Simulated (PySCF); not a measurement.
Compound: C₄H₇O₃ (charge -1).
SMILES: `CC(C)OC(=O)[O-]`

The closed-shell SCF was solved with PySCF and density fitting under several settings on one GFN2-xTB geometry (grid level 2 and gas phase unless stated).

```csv
settings,basis functions,SCF cycles,E (Eh),HOMO (eV),LUMO (eV)
"KT3/def2-SVPD, fitting basis def2-qzvpp-jkfit",205,14,-387.6039,-0.36,3.09
PW91/pcJ-1,259,18,-382.2745,0.23,4.25
"B97-D/3-21G, level shift 0.1 Eh, start guess huckel",77,17,-379.9960,1.37,6.53
PBE0/IGLO-II,196,14,-382.0640,-1.51,5.04
```

**Question.** Estimate the row for these settings: PBE0/pcSseg-1.

**Answer.** 
| settings | basis functions | SCF cycles | E (Eh) | HOMO (eV) | LUMO (eV) |
| --- | --- | --- | --- | --- | --- |
| PBE0/pcSseg-1 | 154 | 14 | -381.9261 | -1.44 | 5.06 |

**Question.** Over all rows, what range does the HOMO–LUMO gap span?

**Answer.** From 3.45 eV (KT3/def2-SVPD, fitting basis def2-qzvpp-jkfit) to 6.55 eV (PBE0/IGLO-II). The functional of the narrowest has no exact exchange, that of the widest 25 % exact exchange.

**Question.** Compare two rows with the functional PBE0: PBE0/IGLO-II and PBE0/pcSseg-1. Which energy is lower, and by how much?

**Answer.** PBE0/IGLO-II (196 functions) lies 0.1379 Eh or 87 kcal/mol below PBE0/pcSseg-1 (154 functions).

Whole jobs, the steps after the SCF included, on an Intel Xeon at 2.50 GHz with one thread, no GPU, shared host:

| settings | work after the SCF | wall time | peak memory |
| --- | --- | --- | --- |
| KT3/def2-SVPD, fitting basis def2-qzvpp-jkfit | spin–spin couplings from 11 perturbed nuclei, spin–dipole term left out | 99 s | 0.58 GiB |
| PW91/pcJ-1 | spin–spin couplings from 11 perturbed nuclei, spin–dipole term left out | 1.7 min | 0.80 GiB |
| B97-D/3-21G, level shift 0.1 Eh, start guess huckel | spin–spin couplings from 11 perturbed nuclei, spin–dipole term left out | 27 s | 0.45 GiB |
| PBE0/IGLO-II | spin–spin couplings from 11 perturbed nuclei, spin–dipole term left out | 52 s | 0.79 GiB |
| PBE0/pcSseg-1 | shieldings, charges and field gradients | 43 s | 0.72 GiB |

B97-D ran without the empirical dispersion term, which would shift the total energy alone. Cycle counts include a coarse-grid stage where the run had one. KT3 was designed for NMR shieldings or shifts; total energies of different functionals aren't comparable. The HOMO energy is positive at B97-D/3-21G and PW91/pcJ-1; such an orbital is held in place by the finite basis.

Conformer computed: `[CH3:1][CH:2]([CH3:3])[O:4][C:5](=[O:6])[O-:7]`: C1–C2–O4–C5 -119°, C2–O4–C5–O6 0°.

One conformer stands for the species.
